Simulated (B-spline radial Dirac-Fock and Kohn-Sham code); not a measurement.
## Binding energies of Es⁶³⁺

System: Es⁶³⁺ in the configuration [Ar] 3d10 4s2 4p6; nuclear rms radius 5.8505 fm (A = 252).

Calculated with a radial atomic solver, using relaxed Dirac-Fock hole states (ΔSCF) with Breit and QED corrections and a finite nucleus. Electron correlation is not included. Energies are counted from the vacuum level.

All terms are in eV, carry their sign (relaxation lowers the binding energy) and add up to the binding energy; ⟨r⟩ is the mean radius of the orbital in the initial state.

| subshell | −ε (Koopmans) | relaxation | Breit | self-energy | vacuum polarisation | binding energy | ⟨r⟩ (bohr) |
| --- | --- | --- | --- | --- | --- | --- | --- |
| K | 143318.8 | -69.30 | -626.66 | -463.45 | 129.66 | 142289.1 | 0.012 |
| L1 | 30833.6 | -26.51 | -82.69 | -80.12 | 21.91 | 30666.2 | 0.050 |
| L2 | 29921.6 | -32.37 | -134.54 | -10.26 | 3.39 | 29747.9 | 0.040 |
| L3 | 24355.9 | -25.38 | -67.99 | -7.54 | -0.62 | ? | 0.051 |
| M1 | 10731.3 | -6.02 | -18.64 | -19.44 | 5.36 | 10692.6 | 0.129 |
| M2 | 10327.2 | -7.09 | -29.93 | -3.06 | 0.93 | 10288.0 | 0.121 |
| M3 | 8961.0 | -5.28 | -14.70 | -2.22 | -0.20 | 8938.6 | 0.140 |
| M4 | 8352.9 | -7.28 | -13.29 | 1.08 | -0.22 | 8333.2 | 0.120 |
| M5 | 8087.4 | -6.55 | -9.11 | 0.43 | -0.21 | 8071.9 | 0.125 |
| N1 | 5120.4 | -0.78 | -6.28 | -6.49 | 1.79 | 5108.6 | 0.260 |
| N2 | 4924.9 | -0.94 | -9.77 | -1.01 | 0.32 | 4913.5 | 0.255 |
| N3 | 4462.6 | -0.69 | -4.77 | -0.76 | -0.07 | 4456.3 | 0.282 |

Q: Which binding energy belongs in the row of L3?

A: 24254.3 eV, the sum of the terms in that row (to rounding).

For the deepest level, K (1s), the Breit terms make up -0.440 % of the binding energy, QED -0.235 % and orbital relaxation -0.049 %.

Spin-orbit splittings: 2p 5493.5 eV, 3p 1349.4 eV, 3d 261.2 eV, 4p 457.2 eV.

Going to the tabulated ground configuration of the next ion removes an electron from N3 (4p3/2), computed at 4456.3 eV. NIST lists 4456 ± 19 eV as the ionisation energy of this species (theoretical), -0.28 eV from the computed value, within the stated uncertainty.
